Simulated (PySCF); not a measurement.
Al(Me)(Et)(NMe2), SMILES C[CH2][Al]([CH3])[N](C)C at its GFN2-xTB optimised geometry (Å):

```
21

Al    -0.4839     0.4602     0.0000
C     -1.5979     2.1129     0.0000
H     -0.9817     3.0165    -0.0059
H     -2.2472     2.1766     0.8789
H     -2.2558     2.1708    -0.8728
C      1.5289     0.4602     0.0000
C      2.1239     1.8755     0.0061
H      1.9204    -0.0802    -0.8739
H      1.9199    -0.0876     0.8695
H      1.8006     2.4263     0.8884
H      1.8004     2.4339    -0.8714
H      3.2147     1.8480     0.0058
N     -1.3003    -1.1502     0.0011
C     -2.7392    -1.3237     0.0074
C     -0.6028    -2.4214    -0.0034
H     -3.0789    -1.8758    -0.8783
H     -3.0709    -1.8773     0.8952
H     -3.2147    -0.3428     0.0104
H     -0.8529    -3.0165     0.8842
H     -0.8620    -3.0151    -0.8894
H      0.4717    -2.2360    -0.0087
```

Calculation: B3LYP/def2-SVP (PySCF).

Map of the electrostatic potential (hartree/e), clipped to [-0.08, 0.12] on the plane z = 1.0 Å:

```
|00000000000000000000000000000|
|00000000000000000000000000000|
|00000000000000000000000000000|
|00000000000000000000000000000|
|00000000000000000000000000000|
|00000000000011000111000000000|
|00000001111111001266200000000|
|00000015994211112799810000000|
|00000139999521112999921000000|
|00000139999633322599941100000|
|00000115985578753358731100000|
|00000111224999984345421000000|
|00001111137999995686310000000|
|00011111238999995799810000000|
|00011222225999994699930000000|
|00001223211489952499930000000|
|00001246410013431147410000000|
|00001499731101111111100000000|
|00013999832222211100000000000|
|00014999732366321110000000000|
|00012999423899422110000000000|
|00001233225999411100000000000|
|00000111116999310000000000000|
|00000000013997210000000000000|
|00000000011232100000000000000|
|00000000000111000000000000000|
|00000000000000000000000000000|
|00000000000000000000000000000|
|00000000000000000000000000000|
```
Scale: ten equal steps from -0.009 (start of '0') to 0.120 (end of '9'), in the order '0123456789'; x runs from -5.50 to 5.50, y from -5.50 (bottom) to 5.50 (top).
